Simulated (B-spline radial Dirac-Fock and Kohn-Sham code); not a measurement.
## Cross section and asymmetry of the 6d3/2 subshell of Db

System: the Db atom, 1s2 2s2 2p6 3s2 3p6 3d10 4s2 4p6 4d10 4f14 5s2 5p6 5d10 5f14 6s2 6p6 6d3 7s2 (predicted ground configuration). The computed 6d3/2 threshold is 5.90 eV; without correlation, outer thresholds are uncertain by 1 to 2 eV. With an open shell the threshold is an average over the terms of the final ion.

Input of the calculation (task.json; shells as n, l, electrons):

```json
{"items": [{
  "Z": 105,
  "q": 0,
  "cfg": [[1, 0, 2], [2, 0, 2], [2, 1, 6], [3, 0, 2], [3, 1, 6], [3, 2, 10], [4, 0, 2], [4, 1, 6], [4, 2, 10], [4, 3, 14], [5, 0, 2], [5, 1, 6], [5, 2, 10], [5, 3, 14], [6, 0, 2], [6, 1, 6], [6, 2, 3], [7, 0, 2]],
  "A": 268,
  "rrms": 5.9599,
  "do": ["binding", "quiet", "photo", "scan"],
  "hv": [21.22, 40.81, 60, 80, 100, 150, 200, 300, 400, 600, 800, 1000, 1253.6, 1486.9, 2000, 2984.4, 4000, 5414.7, 6000, 8047.8, 9251.7, 12000, 15000, 17479.3, 22162.9, 30000, 40000, 59318.2, 80000, 100000, 150000, 200000]
}]}
```

Run with: `python xray_run.py task.json out`

Model: Dirac-Hartree-Slater photoionisation with all multipoles and Dirac-Fock thresholds. Program: a radial finite-basis atomic code. Interchannel coupling and autoionising resonances are not included, so magnitudes near threshold are approximate.

```
kinetic energy (eV)   σ (Mb)      β
                1.5     3.72   0.70
                2.3     4.47   0.47
                3.7     5.56   0.32
                5.7     6.96   0.28
                9.0     8.13   0.32
               14.0     7.40   0.43
               21.9     4.20   0.57
               34.2     1.62   0.75
               53.5    0.520   1.03
               83.7    0.146   1.45
              130.9   0.0338   1.86
              204.6  0.00652   1.25
              319.9  0.00312  -0.62
```

The cross section shows no minimum in this range. Its largest value, 8.13 Mb, lies 11 eV above threshold, delayed by the centrifugal barrier of the l+1 channel. β ranges from -0.74 (at 400.0 eV) to 1.86.
